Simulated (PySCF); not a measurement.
All of these have the formula C3H7NO2Si. Method used: PySCF, TDDFT CAM-B3LYP/def2-SVPD, vertical, gas phase, core orbitals frozen in the response. Geometries: GFN2-xTB; one conformer of each isolated species. Triplets are in the Tamm–Dancoff approximation.

A. `C=N[SiH2]OC(C)=O`
B. `CC(=O)O/C=N/[SiH3]`
C. `C=NC(=C)O[SiH2]O`

Lowest singlet levels (six at most, fewer where fewer were computed) with oscillator strengths:

1. 308 nm (f 0.000); 211 nm (f 0.000); 190 nm (f 0.034); 175 nm (f 0.022); 166 nm (f 0.092); 162 nm (f 0.023); T1 3.41 eV
2. 287 nm (f 0.063); 240 nm (f 0.043); 193 nm (f 0.027); 183 nm (f 0.012); 174 nm (f 0.199); 173 nm (f 0.045); T1 3.09 eV
3. 276 nm (f 0.000); 223 nm (f 0.001); 190 nm (f 0.018); 177 nm (f 0.366); 173 nm (f 0.000); 167 nm (f 0.046); T1 4.00 eV

Question: Which spectrum belongs to which structure?

Answer: 1 = A, 2 = C, 3 = B.
- A: S1 at 4.02 eV, HOMO→LUMO (97%); Löwdin shares by element: HOMO nitrogen 56%, carbon 16% or more, silicon 9%, hydrogen 6% or more; LUMO carbon 41% or more, nitrogen 32%, hydrogen 14% or more; HOMO -8.67 and LUMO 0.06 eV.
- B: S1 at 4.49 eV, HOMO→LUMO (92%); Löwdin shares by element: HOMO nitrogen 45%, oxygen 20% or more, carbon 8% or more, silicon 7% (atoms not listed hold the other 20%); LUMO carbon 39% or more, nitrogen 20%, oxygen 15% or more (atoms not listed hold the other 26%); HOMO -8.49 and LUMO 0.28 eV.
- C: S1 at 4.32 eV, HOMO→LUMO (73%), HOMO-1→LUMO (24%); Löwdin shares by element: HOMO carbon 58% or more, oxygen 14% or more, nitrogen 10% (atoms not listed hold the other 18%); LUMO carbon 50%, nitrogen 27% (atoms not listed hold the other 23%); HOMO -7.90 and LUMO -0.32 eV.

Run times: 3 timed runs behind this (TDDFT CAM-B3LYP/def2-SVPD; inputs of 14 atoms) took 27 to 48 s of wall time each, on one thread of Arm Neoverse V1 or Intel Xeon 6975P-C (where recorded). Some hosts were shared, so the times are rough.
